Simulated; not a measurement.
Results of a calculation; reference values are marked as such.
The radium ion Ra73+, configuration [Ne] 3s2 3p3. Code: a radial shooting solver on a logarithmic mesh with Libxc functionals. Model: scalar-relativistic Kohn-Sham, BLYP, spin-unpolarised, spherical densities, finite nucleus; Fermi nuclear charge, rms radius 5.7211 fm.

Radial electron density D(r) = 4 pi r^2 rho(r):

r (bohr)   D(r) (e/bohr)
0.0006419          9.412
0.0007179          11.04
0.0008095          13.07
0.0009054          15.27
0.001021           17.99
0.001142           20.92
0.001287           24.51
0.00144            28.33
0.001624           32.97
0.001816           37.83
0.002048           43.63
0.00229            49.60
0.002582           56.59
0.002911           64.12
0.003256           71.57
0.003672           79.86
0.004107           87.72
0.00463            96.03
0.005179           103.4
0.005839           110.6
0.006531           116.2
0.007364           120.8
0.008237           123.4
0.009287           124.2
0.01039            123.1
0.01171            120.1
0.01321            115.7
0.01477            111.2
0.01665            107.0
0.01863            104.7
0.021              105.1
0.02349            108.7
0.02649            116.3
0.02963            126.0
0.0334             137.1
0.03736            145.8
0.04212            150.3
0.0475             147.3
0.05312            136.9
0.0599             118.5
0.067              97.69
0.07554            75.98
0.08449            60.18
0.09526            50.40
0.1066             47.43
0.1201             47.67
0.1344             47.26
0.1515             43.11
0.1695             35.31
0.1911             24.69
0.2154             14.61
0.241              7.598
0.2717             3.109
0.3039             1.109
0.3426            0.2912
0.3832           0.06604
0.4321           0.01025
0.4833          0.001352
0.5449         0.0001056

D(r) has 3 maxima, at r = 0.00914, 0.0428, 0.125 bohr, and minima at 0.0195, 0.110 bohr, inside which lie 1.93, 10.71 electrons.

The calculation behind this took 0.06 s of wall time on one thread (processor not recorded).
